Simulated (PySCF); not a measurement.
# Unknown compound

The spectra below were simulated for a compound C7H6F2.

1H NMR (600 MHz, computed): δ 7.69 (m, 2H), 7.57 (m, 1H), 7.57 (m, 2H), 6.40 (t, J = 62.7 Hz, 1H).

13C{1H} NMR (computed): δ 145.9 (C, t, J = 24.2 Hz), 140.3 (CH), 137.7 (CH), 136.0 (CH, t, J = 5.1 Hz), 120.8 (CH, t, J = 297.1 Hz).

One computed conformer, no relativistic terms, in vacuum, one averaged value for each set of equivalent atoms. PBE0-D3(BJ)/def2-SVP geometry; spin–spin couplings from B3LYP/pcJ-1 (spin–dipole term only in couplings to heteroatoms); shieldings: GIAO CAM-B3LYP/pcSseg-1; PySCF 2.14.0 with density-fitted response routines.

References, each an isolated molecule treated in the same way: 1H and 13C against TMS.

Deduce the structure.

## Answers


Rings plus π bonds: 4 (1 ring in the answer). 5 carbon signals for 7 carbons: some carbons are equivalent by symmetry or fast rotation. Carbon types of the structure: 1 × C, 6 × CH, which accounts for all hydrogens. δC 145.9: substituted aromatic carbon. δC 140.3, 137.7, 136.0: aromatic CH. δC 120.8: sp3 CH bonded to 2 F, on an aromatic ring; 2 electronegative neighbours deshield it. δH 7.69, 7.57, 7.57: hydrogen on an aromatic CH; it sits in the deshielding region of the aromatic ring current. δH 6.40: hydrogen on an sp3 CH bonded to 2 F, on an aromatic ring; its carbon carries F, an electronegative neighbour.

These data were computed for `InChI=1S/C7H6F2/c8-7(9)6-4-2-1-3-5-6/h1-5,7H`.

The shifts were computed for this structure.

C–F couplings over four or more bonds (about 3 Hz to the para carbon of a fluoroarene) are left out. Common functionals overestimate the size of one-bond C–F couplings by tens of Hz; these are unscaled. Splittings below 1 Hz are ignored in the labels, and close J values are merged. Couplings among chemically equivalent protons are left out too, so labels in AA′BB′ or AA′XX′ sets are apparent multiplicities. Unscaled 3J(H,H) at this level run about 10 % above measured values. Shifts are as computed, not scaled to solution data. Of 1211 compounds with measured shifts, 218 miss one by over three times the rms of a fit or turn the order of signals round; such compounds aren't used in these exercises.

Wall time of the runs with 15 atoms in the input: CAM-B3LYP/pcSseg-1 NMR shielding, 30 s; B3LYP/pcJ-1 indirect spin-spin coupling, 73 s. They ran on one thread (processor not recorded). The times give a sense of scale, and aren't a controlled comparison.
